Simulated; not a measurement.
The numbers below are computed, except where a source is named.
The mean radii <r> (bohr) of the occupied orbitals of an atom or ion are listed with their occupations. Code: a radial shooting solver on a logarithmic mesh with Libxc functionals. Model: scalar-relativistic Kohn-Sham, r2SCAN, spin-polarised, spherical densities, finite nucleus; meta-GGA in the generalised Kohn-Sham scheme; Fermi nuclear charge, rms radius of each element as measured or else 0.836 A^(1/3) + 0.57 fm.

orbital  occ.      <r>
1s up       1  0.01387
1s down     1  0.01387
2s up       1  0.05772
2s down     1  0.05772
2p up       3  0.05346
2p down     3  0.05346
3s up       1   0.1411
3s down     1   0.1412
3p up       3   0.1421
3p down     1   0.1422

Name the element and its charge. Open shells, if any, are filled with parallel spins first.

Answer. Z = 91, protactinium, charge +75: Pa75+ in [Ne] 3s2 3p4. The 1s radius gives Z: for a bare nucleus <r> = (2 gamma + 1)/(2Z) with gamma = sqrt(1 - (Z/c)^2), 0.01371 bohr for Z = 91, and screening makes it slightly larger (0.01387 here). The occupations add up to 16, and the charge is Z minus that.

Time and hardware: the run behind this took 0.12 s of wall time on one thread (processor not recorded).
